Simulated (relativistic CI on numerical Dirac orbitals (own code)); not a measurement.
**Electric-dipole transitions in Fl⁷²⁺**

Calculated at this level of theory: Dirac-Coulomb-Breit CI, orbitals from a KLI potential per configuration, model QED, unscaled Slater integrals (own radial code, finite nucleus).

Configurations in the expansion (outside the closed core [Ar] 3d10): 4s²4p⁶4d⁶, 4s²4p⁶4d⁵4f, 4s²4p⁵4d⁷, 4s²4p⁵4d⁶4f, 4s4p⁶4d⁷, 4s4p⁶4d⁶4f, 4s²4p⁶4d⁵5s, 4s²4p⁶4d⁴4f5s, 4s²4p⁶4d⁵5d, 4s²4p⁶4d⁵6s, 4s4p⁶4d⁶5s, 4p⁶4d⁸, 4p⁵4d⁹, 4p⁵4d⁸4f, 4s²4p⁶4d⁴5s², 4s²4p⁶4d³4f5s², 4s²4p⁵4d⁴4f5s², 4s4p⁶4d⁴4f5s². Double excitations out of closed p, d and f shells are left out; levels of such configurations are missing from the list, as are those of other unlisted configurations, and high levels can miss mixing partners.

| λ vac (nm) | Lower | Upper | A (s⁻¹) | E lower (10³ cm⁻¹) | E upper (10³ cm⁻¹) |
| --- | --- | --- | --- | --- | --- |
| 1.9954 | 4s²4p⁶4d⁶ ³F4 [1] | 4s²4p⁶4d⁵4f ¹F°3 [127] | 3.97e+12 | 0.0 | 5011.5 |
| 1.9980 | 4s²4p⁶4d⁶ ³F4 [1] | 4s²4p⁶4d⁵4f ³D°3 [125] | 8.35e+12 | 0.0 | 5005.0 |
| 2.0026 | 4s²4p⁶4d⁶ ⁵D3 [5] | 4s²4p⁶4d⁵4f ³P°2 [301] | 6.16e+12 | 1323.6 | 6317.2 |
| 2.0039 | 4s²4p⁶4d⁶ ⁵D4 [4] | 4s²4p⁶4d⁵4f ³F°4 [299] | 2.89e+12 | 1323.2 | 6313.5 |
| 2.0069 | 4s²4p⁶4d⁶ ⁵D3 [5] | 4s²4p⁶4d⁵4f ³F°2 [297] | 4.76e+12 | 1323.6 | 6306.3 |
| 2.0104 | 4s²4p⁶4d⁶ ⁵D4 [4] | 4s²4p⁶4d⁵4f ⁵D°3 [295] | 1.10e+13 | 1323.2 | 6297.3 |
| 2.0106 | 4s²4p⁶4d⁶ ⁵D3 [5] | 4s²4p⁶4d⁵4f ⁵D°3 [295] | 2.77e+12 | 1323.6 | 6297.3 |
| 2.0149 | 4s²4p⁶4d⁶ ³F4 [1] | 4s²4p⁶4d⁵4f ³F°4 [115] | 1.61e+13 | 0.0 | 4963.1 |
| 2.0181 | 4s²4p⁶4d⁶ ³P2 [2] | 4s²4p⁶4d⁵4f ³P°1 [126] | 7.37e+12 | 51.9 | 5007.0 |
| 2.0189 | 4s²4p⁶4d⁶ ³P2 [2] | 4s²4p⁶4d⁵4f ³D°3 [125] | 4.07e+12 | 51.9 | 5005.0 |
| 2.0211 | 4s²4p⁶4d⁶ ³P0 [3] | 4s²4p⁶4d⁵4f ³D°1 [143] | 1.04e+13 | 185.9 | 5133.7 |
| 2.0236 | 4s²4p⁶4d⁶ ³G5 [8] | 4s²4p⁶4d⁵4f ³F°4 [299] | 4.51e+12 | 1371.7 | 6313.5 |
| 2.0259 | 4s²4p⁶4d⁶ ³F4 [1] | 4s²4p⁶4d⁵4f ³D°3 [112] | 3.71e+12 | 0.0 | 4936.0 |
| 2.0283 | 4s²4p⁶4d⁶ ³F2 [9] | 4s²4p⁶4d⁵4f ³G°3 [311] | 4.09e+12 | 1420.8 | 6351.0 |
| 2.0290 | 4s²4p⁶4d⁶ ³G5 [8] | 4s²4p⁶4d⁵4f ³G°4 [296] | 2.59e+12 | 1371.7 | 6300.2 |
| 2.0292 | 4s²4p⁶4d⁶ ⁵D1 [6] | 4s²4p⁶4d⁵4f ³D°2 [293] | 6.09e+12 | 1357.4 | 6285.5 |
| 2.0333 | 4s²4p⁶4d⁶ ³P2 [2] | 4s²4p⁶4d⁵4f ³D°3 [119] | 1.94e+12 | 51.9 | 4970.1 |
| 2.0336 | 4s²4p⁶4d⁶ ³P2 [2] | 4s²4p⁶4d⁵4f ³P°2 [118] | 1.07e+13 | 51.9 | 4969.2 |
| 2.0361 | 4s²4p⁶4d⁶ ³H6 [7] | 4s²4p⁶4d⁵4f ³G°5 [290] | 3.84e+12 | 1371.7 | 6283.1 |
| 2.0361 | 4s²4p⁶4d⁶ ³G5 [8] | 4s²4p⁶4d⁵4f ³G°5 [290] | 6.52e+12 | 1371.7 | 6283.1 |
| 2.0432 | 4s²4p⁶4d⁶ ⁵D3 [5] | 4s²4p⁶4d⁵4f ³F°3 [262] | 5.68e+12 | 1323.6 | 6218.0 |
| 2.0458 | 4s²4p⁶4d⁶ ³H6 [7] | 4s²4p⁶4d⁵4f ³H°6 [277] | 8.94e+12 | 1371.7 | 6259.8 |
| 2.0458 | 4s²4p⁶4d⁶ ³G5 [8] | 4s²4p⁶4d⁵4f ³H°6 [277] | 3.14e+12 | 1371.7 | 6259.8 |
| 2.0474 | 4s²4p⁶4d⁶ ³P2 [2] | 4s²4p⁶4d⁵4f ³D°3 [112] | 6.72e+12 | 51.9 | 4936.0 |
| 2.0533 | 4s²4p⁶4d⁶ ³F4 [1] | 4s²4p⁶4d⁵4f ³G°5 [101] | 1.08e+13 | 0.0 | 4870.2 |
| 2.0571 | 4s²4p⁶4d⁶ ¹G4 [12] | 4s²4p⁶4d⁵4f ¹H°5 [322] | 9.43e+12 | 1521.2 | 6382.5 |
| 2.0574 | 4s²4p⁶4d⁶ ⁵D4 [4] | 4s²4p⁶4d⁵4f ⁵F°4 [255] | 2.76e+12 | 1323.2 | 6183.7 |
| 2.0576 | 4s²4p⁶4d⁶ ⁵D3 [5] | 4s²4p⁶4d⁵4f ⁵F°4 [255] | 3.65e+12 | 1323.6 | 6183.7 |
| 2.0621 | 4s²4p⁶4d⁶ ⁵D4 [4] | 4s²4p⁶4d⁵4f ⁵F°5 [251] | 4.76e+12 | 1323.2 | 6172.6 |
| 2.0653 | 4s²4p⁶4d⁶ ³H6 [7] | 4s²4p⁶4d⁵4f ³I°7 [261] | 5.46e+12 | 1371.7 | 6213.5 |
| 2.0662 | 4s²4p⁶4d⁶ ³F2 [9] | 4s²4p⁶4d⁵4f ³F°3 [278] | 3.74e+12 | 1420.8 | 6260.6 |
| 2.0688 | 4s²4p⁶4d⁶ ³H6 [7] | 4s²4p⁶4d⁵4f ³I°7 [259] | 2.88e+12 | 1371.7 | 6205.5 |
| 2.0695 | 4s²4p⁶4d⁶ ³D3 [10] | 4s²4p⁶4d⁵4f ³G°4 [280] | 4.72e+12 | 1430.9 | 6263.0 |
| 2.0708 | 4s²4p⁶4d⁶ ⁵D4 [4] | 4s²4p⁶4d⁵4f ⁷F°5 [250] | 2.17e+12 | 1323.2 | 6152.3 |
| 2.0746 | 4s²4p⁶4d⁶ ¹G4 [12] | 4s²4p⁶4d⁵4f ¹G°4 [309] | 4.66e+12 | 1521.2 | 6341.4 |
| 2.0801 | 4s²4p⁶4d⁶ ³H6 [7] | 4s²4p⁶4d⁵4f ³I°7 [253] | 1.82e+12 | 1371.7 | 6179.2 |
| 2.0816 | 4s²4p⁶4d⁶ ³H6 [7] | 4s²4p⁶4d⁵4f ³H°6 [252] | 1.65e+12 | 1371.7 | 6175.8 |
| 2.0816 | 4s²4p⁶4d⁶ ³G5 [8] | 4s²4p⁶4d⁵4f ³H°6 [252] | 4.29e+12 | 1371.7 | 6175.8 |
| 2.0829 | 4s²4p⁶4d⁶ ³H6 [7] | 4s²4p⁶4d⁵4f ⁵F°5 [251] | 1.92e+12 | 1371.7 | 6172.6 |
| 2.0958 | 4s²4p⁶4d⁶ ³G5 [8] | 4s²4p⁶4d⁵4f ³H°6 [248] | 2.17e+12 | 1371.7 | 6143.1 |
| 2.6449 | 4s²4p⁶4d⁶ ⁵D4 [4] | 4s²4p⁶4d⁵4f ³G°5 [138] | 1.53e+12 | 1323.2 | 5103.9 |
| 2.6474 | 4s²4p⁶4d⁶ ¹I6 [21] | 4s²4p⁶4d⁵4f ³I°7 [359] | 1.81e+12 | 2758.5 | 6535.8 |
| 2.6584 | 4s²4p⁶4d⁶ ³G5 [8] | 4s²4p⁶4d⁵4f ³H°6 [142] | 1.49e+12 | 1371.7 | 5133.5 |
| 2.6805 | 4s²4p⁶4d⁶ ³H6 [7] | 4s²4p⁶4d⁵4f ³I°7 [137] | 1.51e+12 | 1371.7 | 5102.4 |
| 2.7177 | 4s²4p⁶4d⁶ ³F4 [1] | 4s²4p⁶4d⁵4f ³G°5 [39] | 9.21e+11 | 0.0 | 3679.6 |

Terms are leading LS components. Brackets give the number of a level in order of energy, since labels repeat. The list gives strong lines, with weight on those to low levels, without lines whose two gauges differ by over a factor of 2.5, among the lowest 400 of 8057 levels, so that lines to higher ones, which can be the strongest, are missing. Levels whose partners in the same complex of configurations lie outside the list can be far off, and so can their lines. Rates are taken at the computed energies, electric ones in the length gauge.

At this charge energies of transitions that change n are usually good to better than 1 %, and those within a shell (Δn = 0) to a few per cent.

LS names give the leading component of a level, which can be under half, so a name can repeat, a term be missing and a line seem to break the LS rules.

Cost: the run behind this took 11 s (wall time) on one thread of Arm Neoverse V1. The host was shared, so the time is rough.
